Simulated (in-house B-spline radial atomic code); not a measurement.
# Pu⁵⁺: [Rn] 5f3

Level of theory: Dirac-Kohn-Sham PBE, spherical fractional occupations, Fermi nucleus of rms radius 5.8948 fm; calculated with an all-electron radial atomic-structure program (B-spline basis).

Effective charges: Z_r = [3n² - l(l+1)]/(2<r>) from the radius, Z_e = n√(-2ε) from the energy, and Slater's rules. Values are occupation-weighted means over j. An effective charge above Z reflects the relativistic contraction of the inner shells.

```json
{"shell": "1s", "electrons": "2", "ε (eV)": "-121930", "<r> (bohr)": "0.01323", "Z_r": "113.38", "Z_e": "94.67", "Slater": "93.70"}
{"shell": "2s", "electrons": "2", "ε (eV)": "-23010", "<r> (bohr)": "0.0547", "Z_r": "109.69", "Z_e": "82.25", "Slater": "89.85"}
{"shell": "2p", "electrons": "6", "ε (eV)": "-19393", "<r> (bohr)": "0.05113", "Z_r": "97.78", "Z_e": "75.51", "Slater": "89.85"}
{"shell": "3s", "electrons": "2", "ε (eV)": "-5895", "<r> (bohr)": "0.1425", "Z_r": "94.72", "Z_e": "62.45", "Slater": "82.75"}
{"shell": "3p", "electrons": "6", "ε (eV)": "-4877.1", "<r> (bohr)": "0.1462", "Z_r": "85.49", "Z_e": "56.80", "Slater": "82.75"}
{"shell": "3d", "electrons": "10", "ε (eV)": "-3853.7", "<r> (bohr)": "0.1347", "Z_r": "77.98", "Z_e": "50.49", "Slater": "72.85"}
{"shell": "4s", "electrons": "2", "ε (eV)": "-1566.1", "<r> (bohr)": "0.3091", "Z_r": "77.63", "Z_e": "42.91", "Slater": "66.25"}
{"shell": "4p", "electrons": "6", "ε (eV)": "-1228.2", "<r> (bohr)": "0.3316", "Z_r": "69.36", "Z_e": "38.00", "Slater": "66.25"}
{"shell": "4d", "electrons": "10", "ε (eV)": "-849.72", "<r> (bohr)": "0.3463", "Z_r": "60.64", "Z_e": "31.61", "Slater": "54.85"}
{"shell": "4f", "electrons": "14", "ε (eV)": "-477.38", "<r> (bohr)": "0.3408", "Z_r": "52.81", "Z_e": "23.69", "Slater": "43.45"}
{"shell": "5s", "electrons": "2", "ε (eV)": "-397.45", "<r> (bohr)": "0.6393", "Z_r": "58.66", "Z_e": "27.02", "Slater": "36.35"}
{"shell": "5p", "electrons": "6", "ε (eV)": "-289.87", "<r> (bohr)": "0.7145", "Z_r": "51.08", "Z_e": "23.08", "Slater": "36.35"}
{"shell": "5d", "electrons": "10", "ε (eV)": "-166.57", "<r> (bohr)": "0.836", "Z_r": "41.27", "Z_e": "17.49", "Slater": "22.85"}
{"shell": "6s", "electrons": "2", "ε (eV)": "-104.33", "<r> (bohr)": "1.36", "Z_r": "39.70", "Z_e": "16.61", "Slater": "13.70"}
{"shell": "6p", "electrons": "6", "ε (eV)": "-75.745", "<r> (bohr)": "1.606", "Z_r": "33.01", "Z_e": "14.16", "Slater": "13.70"}
{"shell": "5f", "electrons": "3", "ε (eV)": "-58.832", "<r> (bohr)": "1.179", "Z_r": "26.72", "Z_e": "10.40", "Slater": "15.30"}
```

The least bound orbital is 5f7/2 at -58.26 eV, while the most diffuse is 6p3/2 (<r> = 1.666 bohr against 1.188 bohr): energy order and size order differ.

Spin-orbit splittings of the orbital energies (j = l + 1/2 above j = l - 1/2 when positive): 2p 4261 eV, 3p 987.2 eV, 3d 197.9 eV, 4p 260.2 eV, 4d 47.56 eV, 4f 12.63 eV, 5p 63.57 eV, 5d 9.602 eV, 6p 12.3 eV, 5f 1.343 eV.

For the 1s electron the small component carries 13.4 % of the norm, the zero-frequency Breit interaction raises the level by 551.4 eV, self-energy by 382.6 eV, and vacuum polarisation lowers it by 98.43 eV.

Time and hardware: the calculation behind this took 1.9 s of wall time on one thread (processor not recorded).
